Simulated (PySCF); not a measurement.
PySCF calculation with shieldings: GIAO PBE0/pcSseg-1 and GFN2-xTB geometry; non-relativistic Hamiltonian, one computed conformer, one averaged value for each set of equivalent atoms, isolated molecule.

δ = σ(ref) − σ, references computed at the same level: TMS for 1H (σ = 31.72 ppm) and 13C (σ = 186.93 ppm). Shifts are as computed. Against solution values, carbons near 30 ppm lie about +3 ppm off and those near 130 ppm about +5 ppm; carbons on Cl a further +6 ppm. Of 1211 compounds with measured shifts, 218 miss one by over three times the rms of a fit or turn the order of signals round; such compounds aren't used in these exercises. Carbons bonded to Cl come out too deshielded. OH and NH positions are gas-phase values without hydrogen bonding to other molecules.

Q: Order these molecules by the shift of their most shielded carbon, lowest δ first.
A. C=C1C=C(Cl)/C1=C/F
B. CC#C[C@@](C)([SiH3])[C@@H](F)[SiH3]
C. FC(F)/C=C/[SiH2]N[SiH3]
D. [SiH3][C@@H]1C=CO[SiH2]1

A: B (4.9 ppm, propargylic methyl carbon), D (10.2 ppm, allylic sp3 CH bonded to 2 Si), A (105.2 ppm, terminal =CH2 carbon), C (124.2 ppm, allylic sp3 CH bonded to 2 F).

Q: Order these molecules by the shift of their most deshielded carbon-bound hydrogen, lowest δ first.
A. CC#C[C@@](C)([SiH3])[C@@H](F)[SiH3]
B. [SiH3][C@@H]1C=CO[SiH2]1
C. Cc1c[nH]nc1C#N

A: A (4.75 ppm, hydrogen on an sp3 CH bonded to F and Si), B (6.56 ppm, hydrogen on an alkene carbon bearing oxygen), C (7.26 ppm, hydrogen on an aromatic CH next to a ring nitrogen).

Q: How many 13C and 1H signals does each give (equivalence by symmetry and fast rotation, but not about amide C–N or C=N bonds)? `[SiH3][C@@H]1C=CO[SiH2]1`, `Cc1c[nH]nc1C#N`, `C=C1C=C(Cl)/C1=C/F`, `CC#C[C@@](C)([SiH3])[C@@H](F)[SiH3]`, `FC(F)/C=C/[SiH2]N[SiH3]`

A: [SiH3][C@@H]1C=CO[SiH2]1: 3 C, 6 H; Cc1c[nH]nc1C#N: 5 C, 3 H; C=C1C=C(Cl)/C1=C/F: 6 C, 4 H; CC#C[C@@](C)([SiH3])[C@@H](F)[SiH3]: 6 C, 5 H; FC(F)/C=C/[SiH2]N[SiH3]: 3 C, 6 H.

Run times: 5 timed runs behind this (PBE0/pcSseg-1 NMR shielding; inputs of 12 to 22 atoms) took 16 to 94 s of wall time each (median 34 s), on one thread of various Arm Neoverse and Intel Xeon processors (where recorded). Some hosts were shared with other jobs.
